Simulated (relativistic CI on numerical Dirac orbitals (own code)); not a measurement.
# Sensitivity of the levels of Mc⁹⁵⁺ to α and to the nuclear radius

Method of calculation: Dirac-Coulomb-Breit CI, separate exchange-only KLI orbitals for each configuration, derivatives by finite differences, unscaled Slater integrals, QED left out (own radial code, finite nucleus).

Configuration list (outside the closed core [Ne]): 3s²3p⁶3d², 3s²3p⁵3d³, 3s²3p⁴3d⁴, 3s3p⁶3d³, 3s²3p⁶3d4s, 3s3p⁵3d⁴, 3s²3p⁶3d4p, 3s²3p⁶4s². Levels of other configurations are missing.

With x = (α/α₀)² − 1 an excitation energy changes as ω = ω₀ + qx; K = 2q/ω₀ is the relative enhancement. Terms are leading LS components, so labels can repeat. The field-shift factor is F = δν/δ⟨r²⟩ for the transition from the lowest level.

Lowest level 3s²3p⁶3d² ³F2.

| Level | ω₀ (cm⁻¹) | q (cm⁻¹) | K | F (GHz/fm²) |
| --- | --- | --- | --- | --- |
| 3s²3p⁶3d² ³P0 | 369112 | 66330 | 0.359 | 32.2 |
| 3s²3p⁵3d³ ³D°2 | 4109459 | 559300 | 0.272 | 1230 |
| 3s²3p⁵3d³ ³P°1 | 4225928 | 589700 | 0.279 | 1240 |
| 3s²3p⁵3d³ ³F°3 | 4237919 | 540500 | 0.255 | 1240 |
| 3s²3p⁵3d³ ³P°0 | 4253454 | 597400 | 0.281 | 1230 |
| 3s²3p⁶3d² ³F3 | 4646081 | 4.946e+06 | 2.13 | 1640 |
| 3s²3p⁶3d² ³P2 | 4793540 | 4.956e+06 | 2.07 | 1630 |
| 3s²3p⁶3d² ¹G4 | 4830741 | 4.923e+06 | 2.04 | 1640 |
| 3s²3p⁶3d² ³P1 | 4889082 | 4.997e+06 | 2.04 | 1640 |
| 3s²3p⁴3d⁴ ³P2 | 8336207 | 1.146e+06 | 0.275 | 2600 |
| 3s²3p⁵3d³ ⁵F°3 | 8604899 | 5.474e+06 | 1.27 | 2880 |
| 3s²3p⁴3d⁴ ³P0 | 8639402 | 1.184e+06 | 0.274 | 2640 |
| 3s²3p⁵3d³ ⁵G°4 | 8674370 | 5.45e+06 | 1.26 | 2900 |
| 3s²3p⁵3d³ ³P°2 | 8707808 | 5.48e+06 | 1.26 | 2870 |
| 3s²3p⁵3d³ ³H°6 | 8737250 | 5.362e+06 | 1.23 | 2910 |
| 3s²3p⁵3d³ ³G°5 | 8764872 | 5.4e+06 | 1.23 | 2910 |
| 3s²3p⁵3d³ ⁵D°2 | 8773772 | 5.492e+06 | 1.25 | 2880 |
| 3s²3p⁵3d³ ⁵D°1 | 8779962 | 5.5e+06 | 1.25 | 2840 |
| 3s²3p⁵3d³ ³H°4 | 8797872 | 5.435e+06 | 1.24 | 2850 |
| 3s²3p⁵3d³ ³G°3 | 8800915 | 5.458e+06 | 1.24 | 2860 |
| 3s²3p⁵3d³ ⁵D°0 | 8812771 | 5.496e+06 | 1.25 | 2850 |
| 3s²3p⁵3d³ ³G°4 | 8884931 | 5.438e+06 | 1.22 | 2880 |
| 3s²3p⁵3d³ ³D°2 | 8929133 | 5.482e+06 | 1.23 | 2870 |

At this charge energies of transitions that change n are usually good to better than 1 %, and those within a shell (Δn = 0) to a few per cent.
